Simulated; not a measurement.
The numbers below are computed, except where a source is named.
All-electron atom: K3+ in [Ne] 3p4 4f2 (not the ground configuration). Code: a radial shooting solver on a logarithmic mesh with Libxc functionals. Model: scalar-relativistic Kohn-Sham, exchange-only PBE, spin-polarised, spherical densities, finite nucleus; open shells are filled with parallel spins first; Fermi nuclear charge, rms radius 3.4349 fm.

Normalised radial functions P(r) = r R(r), r in bohr:

```
   r/bohr * 2p up (the largest magnitude, 1.63, reaches the edge; | marks zero)
 0.005138 *
 0.006744 *
 0.008781 |*
  0.01153 |*
  0.01501 |*
  0.01954 | *
  0.02565 |   *
   0.0334 |     *
  0.04349 |        *
  0.05709 |             *
  0.07434 |                    *
   0.0968 |                            *
   0.1271 |                                     *
   0.1654 |                                              *
   0.2172 |                                                     *
   0.2828 |                                                      *
   0.3682 |                                                 *
   0.4833 |                                     *
   0.6293 |                       *
   0.8195 |           *
    1.076 |   *
    1.401 |*
    1.824 *
    2.394 *
    3.117 *
    4.091 *
    5.327 *
    6.937 *
    9.106 *
    11.86 *
```

2p up: eigenvalue -350.00 eV, 0 radial nodes, <r> = 0.349 bohr, 90 % of the charge inside 0.576 bohr.

Cost: the calculation behind this took 0.21 s of wall time on one thread (processor not recorded).
